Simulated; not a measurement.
PBE against CCSD(T) for [SnH3]+. Each level is taken at its own relaxed geometries (where no basis is named, def2-TZVP with def2 ECPs; correlated levels with the program's default frozen cores; DFT functionals carry a dispersion term only where D3 is named).

The structure compared is the lowest at CCSD(T) among those that both levels reach and that pass the checks made (modes over 15 cm⁻¹, clear bonding, no singlet with degenerate open orbitals and, where defined, T1 under 0.022 for singlets or 0.03 for open shells and <S²> within 0.1 of the pure value). Its geometry at CCSD(T):

```xyz
4

Sn     0.0000     0.0000     0.0000
H      0.6832    -0.4549     1.4658
H     -0.4190     1.6044    -0.2695
H     -0.2641    -1.1495    -1.1963
```
Charge +1, spin multiplicity 1.

```csv
quantity,HF/STO-3G,PBE,r2SCAN,B3LYP (VWN5),PBE0,CCSD(T),PBE − CCSD(T)
mean Sn–H bond of the singlet (Å),1.632,1.702,1.686,1.692,1.686,1.680,+0.022
highest mode of the singlet (cm⁻¹),2288,1973,2042,2024,2053,2083,-110
harmonic zero-point energy of the singlet (kcal/mol),13.33,11.15,11.57,11.47,11.64,11.80,-0.64
```

Singlets are unrestricted at HF/STO-3G, PBE, r2SCAN, B3LYP (VWN5), PBE0, CCSD(T). CCSD(T) started from a stationary point reached with PBE0/def2-TZVP with def2 ECPs. Only some starts were tried; other isomers or loose complexes may lie lower. Multiplicity 3 is left out (borderline bonding at CCSD(T)). Modes are matched by rank, not by symmetry. 

CCSD(T) is a level with limits of its own, so these are differences from it and not errors. Differences are taken before rounding.
Spin–orbit coupling is left out, which matters for heavy atoms.
HF/STO-3G: All electrons are treated without relativity.
CCSD(T): Frozen orbitals beyond the core potentials: 4.
Bonds are judged by distance (1.2 times the sum of covalent radii, 1.32 for bridging hydrogen, 1.5 where pieces are held stiffly; atoms across a flat four-ring of two O, N, S or halogen bridges, and doubly bridged s-block atoms, are not joined).
